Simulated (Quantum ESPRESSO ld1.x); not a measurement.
The numbers below are computed, except where a source is named.
Q: The aim is neutral terbium in [Xe] 4f9 6s2. What will ld1.x (Quantum ESPRESSO 7.5) do with this input?

```
 &input
    zed=65.0,
    iswitch=1,
    rel=2,
    dft='PBESOL',
    config='[Xe] 4f9 6s2',
    verbosity='high',
    cau_fact=43.01,
    prefix='ld1',
    max_out_wfc=37,
    file_charge='ld1.rho',
 /
```

A: Crashed. The program stops in dirsol with "no classical turning point found": with c below Z the Dirac equation of a point nucleus has no 1s solution.

Output (excerpt):

```
     Program LD1 v.7.5 starts

 %%%%%%%%%%%%%%%%%%%%%%%%%%%%%%%%%%%%%%%%%%%%%%%%%%%%%%%%%%%%%%%%%%%%%%%%%%%%%%
     Error in routine dirsol (1):
     no classical turning point found
 %%%%%%%%%%%%%%%%%%%%%%%%%%%%%%%%%%%%%%%%%%%%%%%%%%%%%%%%%%%%%%%%%%%%%%%%%%%%%%

     stopping ...
```

Run on one thread of a shared host, so times are rough (Intel(R) Xeon(R) Processor @ 2.60GHz): 0.47 s of CPU time, 0.65 s wall.
